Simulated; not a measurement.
## Abstraction of Cl: C2H4Cl2Si + SiH3(SiH2) → C2H4ClSi + SiH2(SiH3)Cl

Species: C2H4Cl2Si `C=C[SiH](Cl)Cl`, singlet; SiH3(SiH2), doublet; C2H4ClSi `C=C[SiH]Cl`, doublet; SiH2(SiH3)Cl, singlet. A radical takes Cl: the energy is the difference in strength between two Si–Cl bonds in different surroundings.

Shapes, held fixed at every level: PBE0-D4/def2-TZVP. Flexible molecules stand in one conformer, not always the lowest. Programs: an electronic-structure code. The zero-point and thermal change to 298 K, harmonic and unscaled (PBE0-D4/def2-TZVP), is +0.8 kJ/mol.

```
               level                    kind  ΔH(298 K) (kJ/mol)  less CCSD(T)/CBS estimate core time (sum over the molecules)
       HF/def2-TZVPP            Hartree–Fock               +18.2                       -8.6                                  –
    SPW92/def2-TZVPP                     LDA               +18.8                       -8.0                               10 s
   PBE-D4/def2-TZVPP                     GGA               +18.2                       -8.6                               20 s
r2SCAN-D4/def2-TZVPP                meta-GGA               +21.9                       -4.9                               39 s
  wB97M-V/def2-TZVPP  range-separated hybrid               +26.2                       -0.6                               84 s
   B2PLYP/def2-TZVPP           double hybrid               +22.0                       -4.8                               36 s
        MP2/def2-SVP     perturbation theory               +50.5                      +23.7                                  –
CCSD(T)/CBS estimate   coupled cluster or CI               +26.8                        0.0                            9.2 min
```

The highest level, CCSD(T)/CBS estimate, gives ΔH(298 K) = +26.8 kJ/mol; the levels span +18.2 to +50.5. The column of differences is taken from that level and isn't an error. No measured value is set beside it here. Spin contamination: C2H4ClSi (⟨S²⟩ up to 0.87). Open shells run unrestricted unless RO is named. The CBS estimate extrapolates MP2 from def2-TZVPP and def2-QZVPP and adds CCSD(T) − MP2 in the triple-zeta set, cores frozen. Core time is wall time times threads, on shared x86 and Arm servers, and rough.

Timing: 32 of the runs behind this (inputs of 7 to 9 atoms) needed 0.5 to 95 s of wall time each (median 4.2 s), on 2 to 4 threads of AMD EPYC 9R45 or Intel Xeon Platinum 8175M (where recorded). Of these: CCSD(T)/def2-SVP single point (4 runs), 1.2 to 4.5 s each; PBE-D4/def2-TZVPP single point (4 runs), 0.9 to 3.9 s each; r2SCAN-D4/def2-TZVPP single point (4 runs), 1.5 to 9 s each; wB97M-V/def2-TZVPP single point (4 runs), 3.5 to 19 s each; CCSD(T)/def2-TZVPP single point (4 runs), 23 to 95 s each; PBE0-D4/def2-TZVP vibrational analysis (4 runs), 49 to 85 s each. The times give a sense of scale, and aren't a controlled comparison. Some hosts were shared, and the program was a development build.
